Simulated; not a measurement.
Reactions of CH7ClO2Si2 (`C[SiH](O)[SiH](O)Cl`).

Calculated with an electronic-structure code (gas phase, PBE0-D4/def2-TZVP geometries, no zero-point term in ΔE). CCSD(T)/CBS is the MP2 limit (def2-TZVPP, def2-QZVPP) plus CCSD(T) − MP2 in def2-TZVPP, frozen cores. This one scheme is used for every species. DFT in def2-TZVPP. For Ge outer-core shells are correlated without core-valence functions, which leaves a few kJ/mol of doubt a bond. Scalar relativity is left out up to krypton. One conformer a species, not always the lowest.

```json
{"reaction": "`C[Si@@H](O)[Si@H](O)Cl` + `N=C=CO` → `COC=C=N` + `O[SiH2][SiH](O)Cl`", "MP2/CBS(def2) (kJ/mol)": "96", "ωB97M-V (kJ/mol)": "88"}
{"reaction": "`C[Si@@H](O)[Si@H](O)Cl` + `O[SiH](Cl)Cl` → `C[SiH](O)O` + `O[SiH](Cl)[SiH](Cl)Cl`", "MP2/CBS(def2) (kJ/mol)": "-12", "ωB97M-V (kJ/mol)": "-11"}
{"reaction": "`C[Si@@H](O)[Si@H](O)Cl` + `NCF` → `N[SiH](O)Cl` + `C[SiH](O)CF`", "MP2/CBS(def2) (kJ/mol)": "-111", "ωB97M-V (kJ/mol)": "-107"}
{"reaction": "`C[Si@@H](O)[Si@H](O)Cl` + `C[SiH](O)O` → `C[Si@@H](O)O[Si@H](O)Cl` + `C[SiH2]O`", "MP2/CBS(def2) (kJ/mol)": "-159", "ωB97M-V (kJ/mol)": "-158"}
{"reaction": "`C[Si@@H](O)[Si@H](O)Cl` + `C=CC[O][AlH2]` → `C=C[Si@H](O)[Si@@H](O)Cl` + `CC[O][AlH2]`", "MP2/CBS(def2) (kJ/mol)": "6", "ωB97M-V (kJ/mol)": "7"}
{"reaction": "`C[Si@@H](O)[Si@H](O)Cl` + `CO[Si](O)(O)O` → `O[SiH](Cl)[Si](O)(O)O` + `CO[SiH](C)O`", "MP2/CBS(def2) (kJ/mol)": "-4", "ωB97M-V (kJ/mol)": "-5"}
{"reaction": "`C[Si@@H](O)[Si@H](O)Cl` + `NC(=O)C=O` → `C[SiH](O)C(N)=O` + `O=C[SiH](O)Cl`", "MP2/CBS(def2) (kJ/mol)": "2", "ωB97M-V (kJ/mol)": "-2"}
{"reaction": "`C[Si@@H](O)[Si@H](O)Cl` + `CO[SiH](O)Cl` → `CO[Si@H](Cl)[Si@H](O)Cl` + `C[SiH](O)O`", "MP2/CBS(def2) (kJ/mol)": "-6", "ωB97M-V (kJ/mol)": "-6"}
{"reaction": "`C[Si@@H](O)[Si@H](O)Cl` + `FCS` → `C[SiH](O)S` + `O[SiH](Cl)CF`", "MP2/CBS(def2) (kJ/mol)": "-124", "ωB97M-V (kJ/mol)": "-122"}
{"reaction": "`C[Si@@H](O)[Si@H](O)Cl` + `[OH][Ge]([OH])([F])[F]` → `O[Si@H](Cl)[Si@@H](O)F` + `[CH3][Ge]([OH])([OH])[F]`", "MP2/CBS(def2) (kJ/mol)": "-97", "ωB97M-V (kJ/mol)": "-91"}
```

Give the CCSD(T)/CBS values in the same order. (Best estimate.)

The program gave: 90, -12, -104, -154, 6, -3, 3, -5, -117, -96 kJ/mol.

Largest T1 diagnostic: 0.016, for `NC(=O)C=O`.

Wall-clock times of runs on species here (6 to 14 atoms): PBE0-D4/def2-TZVPP single point (29 runs), 1.1 to 13 s each on 2 to 4 threads, plus one NVIDIA H100 GPU for 8 of the runs; wB97M-V/def2-TZVPP single point (29 runs), 3.3 to 19 s each on 2 to 4 threads, plus one NVIDIA H100 GPU for 8 of the runs; CCSD(T)/def2-TZVPP single point (29 runs), 3.9 s to 6.8 min each on 2 to 4 threads, plus one NVIDIA H100 GPU for 10 of the runs; PBE0-D4/def2-TZVP vibrational analysis (16 runs), 32 s to 3.6 min each on 2 to 4 threads. They ran on various AMD EPYC, Arm Neoverse and Intel Xeon processors (where recorded). Some hosts and some GPUs were shared, and the program was a development build.
